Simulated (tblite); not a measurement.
Parent: `[CH3:1][CH2:2][C@@H:3]1[CH2:4][CH2:5][Si@@H:6]1[NH2:7]` with C1–C2–C3–C4 180°, C5–Si6–N7–H -166° and 59°, C2–C3–C4–C5 -109°, C3–C4–C5–Si6 -11°, C4–C5–Si6–N7 121°, C2–C3–Si6–C5 108°, C5H13NSi.

Structures optimised with GFN2-xTB, isolated species. One conformer each, not checked by frequencies here.

```csv
coordinate of the parent,value
C1–C2,1.523 Å
C2–C3,1.523 Å
C3–C4,1.546 Å
C4–C5,1.541 Å
C5–Si6,1.903 Å
Si6–N7,1.726 Å
C3–Si6,1.916 Å
C1–C2–C3,111.9°
C2–C3–C4,113.2°
C2–C3–Si6,116.7°
C4–C3–Si6,90.1°
C3–C4–C5,100.7°
C4–C5–Si6,90.7°
C5–Si6–N7,112.6°
C3–Si6–C5,77.0°
C3–Si6–N7,115.3°
```

Task: How does the shared frame change in `[CH3:1][SiH2:2][C@@H:3]1[CH2:4][CH2:5][Si@H:6]1[NH2:7]` with C1–Si2–C3–C4 177°, C5–Si6–N7–H 47° and -93°, Si2–C3–C4–C5 -138°, C3–C4–C5–Si6 13°, C4–C5–Si6–N7 -121°, Si2–C3–Si6–C5 131°, C4H13NSi2? Atoms pair as C3 = C3, C4 = C4, C5 = C5, Si6 = Si6, N7 = N7 (parent first).

Result: 
| parent | relative | value in the relative | change |
| --- | --- | --- | --- |
| C3–C4 | C3–C4 | 1.546 Å | 0.000 |
| C4–C5 | C4–C5 | 1.540 Å | -0.001 |
| C5–Si6 | C5–Si6 | 1.916 Å | +0.013 |
| Si6–N7 | Si6–N7 | 1.723 Å | -0.003 |
| C3–Si6 | C3–Si6 | 1.913 Å | -0.003 |
| C4–C3–Si6 | C4–C3–Si6 | 90.4° | +0.3 |
| C3–C4–C5 | C3–C4–C5 | 100.4° | -0.3 |
| C4–C5–Si6 | C4–C5–Si6 | 90.4° | -0.3 |
| C5–Si6–N7 | C5–Si6–N7 | 124.1° | +11.5 |
| C3–Si6–C5 | C3–Si6–C5 | 76.5° | -0.5 |
| C3–Si6–N7 | C3–Si6–N7 | 114.5° | -0.8 |

Of the parent's bonds, C5–Si6 changes most (+0.013 Å). Bonds of the relative outside the shared frame: C1–Si2 1.896, Si2–C3 1.890 Å. Point group C1 → C1.

Task: How does the shared frame change in `[CH3:1][C@@H:2]1[CH2:3][CH2:4][Si@@H:5]1[NH2:6]` with C4–Si5–N6–H 90° and -50°, C4H11NSi? Atoms pair as C2 = C1, C3 = C2, C4 = C3, C5 = C4, Si6 = Si5, N7 = N6 (parent first).

Result: 
| parent | relative | value in the relative | change |
| --- | --- | --- | --- |
| C2–C3 | C1–C2 | 1.522 Å | -0.001 |
| C3–C4 | C2–C3 | 1.546 Å | 0.000 |
| C4–C5 | C3–C4 | 1.544 Å | +0.003 |
| C5–Si6 | C4–Si5 | 1.917 Å | +0.014 |
| Si6–N7 | Si5–N6 | 1.722 Å | -0.004 |
| C3–Si6 | C2–Si5 | 1.917 Å | +0.001 |
| C2–C3–C4 | C1–C2–C3 | 113.3° | +0.1 |
| C2–C3–Si6 | C1–C2–Si5 | 117.1° | +0.4 |
| C4–C3–Si6 | C3–C2–Si5 | 91.0° | +0.9 |
| C3–C4–C5 | C2–C3–C4 | 100.7° | 0.0 |
| C4–C5–Si6 | C3–C4–Si5 | 91.0° | +0.3 |
| C5–Si6–N7 | C4–Si5–N6 | 123.5° | +10.9 |
| C3–Si6–C5 | C2–Si5–C4 | 76.7° | -0.3 |
| C3–Si6–N7 | C2–Si5–N6 | 114.2° | -1.1 |

Of the parent's bonds, C5–Si6 changes most (+0.014 Å). Point group C1 → C1.

Task: How does the shared frame change in `[NH2:1][Si@@H:2]1[CH2:3][CH2:4][C@@H:5]1[CH2:6][SiH3:7]` with H–N1–Si2–C3 178° and 39°, C4–C5–C6–Si7 180°, C4H13NSi2? Atoms pair as C2 = C6, C3 = C5, C4 = C4, C5 = C3, Si6 = Si2, N7 = N1 (parent first).

Result: 
```csv
parent,relative,value in the relative,change
C2–C3,C6–C5,1.525 Å,+0.002
C3–C4,C5–C4,1.548 Å,+0.002
C4–C5,C4–C3,1.543 Å,+0.002
C5–Si6,C3–Si2,1.907 Å,+0.004
Si6–N7,Si2–N1,1.723 Å,-0.003
C3–Si6,C5–Si2,1.926 Å,+0.010
C2–C3–C4,C6–C5–C4,114.3°,+1.1
C2–C3–Si6,C6–C5–Si2,119.2°,+2.5
C4–C3–Si6,C4–C5–Si2,90.7°,+0.6
C3–C4–C5,C5–C4–C3,100.5°,-0.2
C4–C5–Si6,C4–C3–Si2,91.5°,+0.8
C5–Si6–N7,C3–Si2–N1,112.5°,-0.1
C3–Si6–C5,C5–Si2–C3,76.6°,-0.4
C3–Si6–N7,C5–Si2–N1,121.6°,+6.3
```

Of the parent's bonds, C3–Si6 changes most (+0.010 Å). Bonds of the relative outside the shared frame: C6–Si7 1.896 Å. Point group C1 → C1.

Task: How does the shared frame change in `[CH3:1][CH2:2][C@@H:3]1[CH2:4][C@@H:5]([O:6][CH3:7])[Si@@H:8]1[NH2:9]` with C1–C2–C3–C4 179°, C4–C5–O6–C7 175°, C5–Si8–N9–H -166° and 57°, C2–C3–C4–C5 -108°, C3–C4–C5–O6 -133°, C4–C5–Si8–N9 122°, C2–C3–Si8–C5 107°, C6H15NOSi? Atoms pair as C1 = C1, C2 = C2, C3 = C3, C4 = C4, C5 = C5, Si6 = Si8, N7 = N9 (parent first).

Result: 
| parent | relative | value in the relative | change |
| --- | --- | --- | --- |
| C1–C2 | C1–C2 | 1.523 Å | 0.000 |
| C2–C3 | C2–C3 | 1.524 Å | +0.001 |
| C3–C4 | C3–C4 | 1.545 Å | -0.001 |
| C4–C5 | C4–C5 | 1.537 Å | -0.004 |
| C5–Si6 | C5–Si8 | 1.922 Å | +0.019 |
| Si6–N7 | Si8–N9 | 1.725 Å | -0.001 |
| C3–Si6 | C3–Si8 | 1.917 Å | +0.001 |
| C1–C2–C3 | C1–C2–C3 | 111.9° | 0.0 |
| C2–C3–C4 | C2–C3–C4 | 112.9° | -0.3 |
| C2–C3–Si6 | C2–C3–Si8 | 116.7° | 0.0 |
| C4–C3–Si6 | C4–C3–Si8 | 90.4° | +0.3 |
| C3–C4–C5 | C3–C4–C5 | 100.8° | +0.1 |
| C4–C5–Si6 | C4–C5–Si8 | 90.4° | -0.3 |
| C5–Si6–N7 | C5–Si8–N9 | 112.4° | -0.2 |
| C3–Si6–C5 | C3–Si8–C5 | 76.4° | -0.6 |
| C3–Si6–N7 | C3–Si8–N9 | 116.1° | +0.8 |

Of the parent's bonds, C5–Si6 changes most (+0.019 Å). Bonds of the relative outside the shared frame: C5–O6 1.419, O6–C7 1.395 Å. Point group C1 → C1.

Task: How does the shared frame change in `[CH3:1][CH2:2][C@@H:3]1[CH2:4][CH2:5][Si@H:6]1[PH2:7]` with C1–C2–C3–C4 -68°, C5–Si6–P7–H 162° and 70°, C2–C3–C4–C5 -138°, C3–C4–C5–Si6 15°, C4–C5–Si6–P7 -132°, C2–C3–Si6–C5 132°, C5H13PSi? Atoms pair as C1 = C1, C2 = C2, C3 = C3, C4 = C4, C5 = C5, Si6 = Si6 (parent first).

Result: 
```tsv
parent	relative	value in the relative	change
C1–C2	C1–C2	1.526 Å	+0.003
C2–C3	C2–C3	1.522 Å	-0.001
C3–C4	C3–C4	1.542 Å	-0.004
C4–C5	C4–C5	1.538 Å	-0.003
C5–Si6	C5–Si6	1.914 Å	+0.011
C3–Si6	C3–Si6	1.932 Å	+0.016
C1–C2–C3	C1–C2–C3	112.1°	+0.2
C2–C3–C4	C2–C3–C4	115.5°	+2.3
C2–C3–Si6	C2–C3–Si6	119.8°	+3.1
C4–C3–Si6	C4–C3–Si6	89.9°	-0.2
C3–C4–C5	C3–C4–C5	100.4°	-0.3
C4–C5–Si6	C4–C5–Si6	90.7°	0.0
C3–Si6–C5	C3–Si6–C5	75.9°	-1.1
```

Of the parent's bonds, C3–Si6 changes most (+0.016 Å). Bonds of the relative outside the shared frame: Si6–P7 2.246 Å. Point group C1 → C1.

These are computed values.

Timing: 6 timed runs behind this (GFN2-xTB geometry optimisation; inputs of 17 to 24 atoms) needed 1.3 to 3.5 s of wall time each (median 1.8 s), on one thread of various Arm Neoverse and Intel Xeon processors. The hosts were shared, so the times are rough.
